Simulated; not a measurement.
The californium ion Cf71+, 27 electrons, occupied as [Ar] 3d9. Method: scalar-relativistic Kohn-Sham, PBE, spin-polarised, spherical densities, finite nucleus; open shells are filled with parallel spins first (spin-orbit coupling, left out, can overturn this in heavy ions); Fermi nuclear charge, rms radius 5.84 fm (estimated from 0.836 A^(1/3) + 0.57 fm); computed with a radial shooting solver on a logarithmic mesh with Libxc functionals. Some entries of the table are withheld. Estimate them.

orbital,occ.,eigenvalue (eV),<r> (bohr),<r^2> (bohr^2)
1s up,1,-140530.6,0.01239,0.0002179
1s down,1,-140530.5,0.01239,0.0002179
2s up,1,-30900.37,0.05185,0.003208
2s down,1,-30895.04,0.05184,0.003208
2p up,3,-26006.63,0.04916,0.002966
2p down,3,-26001.90,0.04915,0.002964
3s up,1,-11307.73,0.1313,0.01973
3s down,1,-11300.77,0.1313,0.01974
3p up,3,-9942.976,0.1356,(1)
3p down,3,-9936.341,0.1357,(2)
3d up,5,-8942.586,0.1228,0.01747
3d down,4,-8934.351,0.1228,0.01748
4s up,0,-5714.760,0.2558,0.07372
4s down,0,-5712.235,0.2559,0.07376
4p up,0,(3),0.2678,(4)
4p down,0,(5),0.2679,(6)

Answer. 
(1) 3p up <r^2> (bohr^2): 0.02131
(2) 3p down <r^2> (bohr^2): 0.02132
(3) 4p up eigenvalue (eV): -5192.180
(4) 4p up <r^2> (bohr^2): 0.08136
(5) 4p down eigenvalue (eV): -5189.826
(6) 4p down <r^2> (bohr^2): 0.08142

Timing: the calculation behind this took 0.14 s (wall time) on one thread (processor not recorded).
